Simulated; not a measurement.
Task: The mean radii <r> (bohr) of the occupied orbitals of an atom or ion are listed with their occupations. All-electron calculation, Dirac Kohn-Sham, PBE, spin-unpolarised, spherical densities, point nucleus. Program: a radial shooting solver on a logarithmic mesh with Libxc functionals.

| orbital | occ. | <r> |
|---|---|---|
| 1s1/2 | 2 | 0.01381 |
| 2s1/2 | 2 | 0.05534 |

Name the element and its charge. Open shells, if any, are shared by 2j + 1.

Result: Z = 91, protactinium, charge +87: Pa87+ in [He] 2s2. The 1s radius gives Z: for a bare nucleus <r> = (2 gamma + 1)/(2Z) with gamma = sqrt(1 - (Z/c)^2), 0.01371 bohr for Z = 91, and screening makes it slightly larger (0.01381 here). The occupations add up to 4, and the charge is Z minus that.

Time and hardware: the run behind this needed 0.03 s on one thread (processor not recorded).
